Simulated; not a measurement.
All-electron atom: Es in [Rn] 5f11 7s2.

Calculated with a radial shooting solver on a logarithmic mesh with Libxc functionals: Dirac Kohn-Sham, PBEsol, spin-unpolarised, spherical densities, finite nucleus; open shells are shared between the two j in proportion to 2j + 1; Fermi nuclear charge, rms radius 5.85 fm (estimated from 0.836 A^(1/3) + 0.57 fm).

Energy parts (eV):
| part | energy |
|---|---|
| total | -924142.83 |
| kinetic | 1180874.97 |
| electron-nucleus | -2431535.52 |
| Hartree | 341265.12 |
| exchange-correlation | -14747.40 |

Orbitals (lengths in bohr, moments of r in powers of bohr; r(90%) holds 90 % of the orbital's charge):
| orbital | occ. | eigenvalue (eV) | <r^4> | <1/r> | r(90%) | <r> | small-component weight |
|---|---|---|---|---|---|---|---|
| 1s1/2 | 2 | -138544.1 | 1.316e-07 | 140.5 | 0.0228 | 0.01221 | 1.51e-01 |
| 2s1/2 | 2 | -26624.72 | 0.00001714 | 36.17 | 0.0802 | 0.05033 | 3.62e-02 |
| 2p1/2 | 2 | -25780.34 | 9.528e-06 | 36.23 | 0.0689 | 0.04025 | 3.65e-02 |
| 2p3/2 | 4 | -20234.23 | 0.00002060 | 24.82 | 0.0838 | 0.05149 | 2.98e-02 |
| 3s1/2 | 2 | -6873.790 | 0.0006086 | 13.04 | 0.195 | 0.1315 | 1.26e-02 |
| 3p1/2 | 2 | -6478.732 | 0.0005071 | 12.97 | 0.187 | 0.1229 | 1.26e-02 |
| 3p3/2 | 4 | -5176.528 | 0.0008871 | 9.939 | 0.214 | 0.1430 | 1.06e-02 |
| 3d3/2 | 4 | -4551.555 | 0.0005503 | 9.844 | 0.191 | 0.1227 | 1.05e-02 |
| 3d5/2 | 6 | -4299.292 | 0.0006423 | 9.283 | 0.198 | 0.1285 | 1.00e-02 |
| 4s1/2 | 2 | -1822.138 | 0.01191 | 5.597 | 0.407 | 0.2840 | 4.70e-03 |
| 4p1/2 | 2 | -1638.231 | 0.01186 | 5.494 | 0.407 | 0.2809 | 4.60e-03 |
| 4p3/2 | 4 | -1286.273 | 0.01950 | 4.454 | 0.461 | 0.3194 | 3.84e-03 |
| 4d3/2 | 4 | -994.7128 | 0.01958 | 4.282 | 0.463 | 0.3133 | 3.63e-03 |
| 4d5/2 | 6 | -931.8603 | 0.02233 | 4.084 | 0.479 | 0.3244 | 3.45e-03 |
| 4f5/2 | 6 | -547.5446 | 0.02107 | 3.843 | 0.473 | 0.3076 | 3.11e-03 |
| 4f7/2 | 8 | -530.1986 | 0.02242 | 3.769 | 0.480 | 0.3129 | 3.04e-03 |
| 5s1/2 | 2 | -416.1312 | 0.1960 | 2.538 | 0.816 | 0.5786 | 1.62e-03 |
| 5p1/2 | 2 | -340.4335 | 0.2268 | 2.428 | 0.847 | 0.5962 | 1.52e-03 |
| 5p3/2 | 4 | -249.9208 | 0.3785 | 2.029 | 0.963 | 0.6775 | 1.23e-03 |
| 5d3/2 | 4 | -138.8704 | 0.5906 | 1.810 | 1.08 | 0.7426 | 1.02e-03 |
| 5d5/2 | 6 | -125.4509 | 0.6873 | 1.730 | 1.12 | 0.7707 | 9.53e-04 |
| 6s1/2 | 2 | -57.6695 | 4.890 | 1.052 | 1.83 | 1.281 | 3.88e-04 |
| 6p1/2 | 2 | -35.3131 | 8.096 | 0.9303 | 2.07 | 1.431 | 3.08e-04 |
| 6p3/2 | 4 | -21.5544 | 17.59 | 0.7514 | 2.51 | 1.719 | 2.11e-04 |
| 5f5/2 | 4.71429 | -5.4598 | 6.789 | 1.190 | 1.85 | 1.140 | 4.89e-04 |
| 7s1/2 | 2 | -4.0480 | 471.8 | 0.3227 | 5.75 | 3.876 | 3.63e-05 |
| 5f7/2 | 6.28571 | -3.6775 | 9.304 | 1.147 | 1.95 | 1.193 | 4.60e-04 |

The highest occupied level is 5f7/2 at -3.677 eV. Summed over all electrons, <r^2> = 89.20 bohr^2, which gives a Langevin (diamagnetic) susceptibility term of -70.6 x 10^-6 cm^3/mol. The electron density at the nucleus is 1.119e+07 e/bohr^3.

The calculation behind this needed 0.28 s (wall time) on one thread of Arm Neoverse N1. The host was shared, so the time is rough.
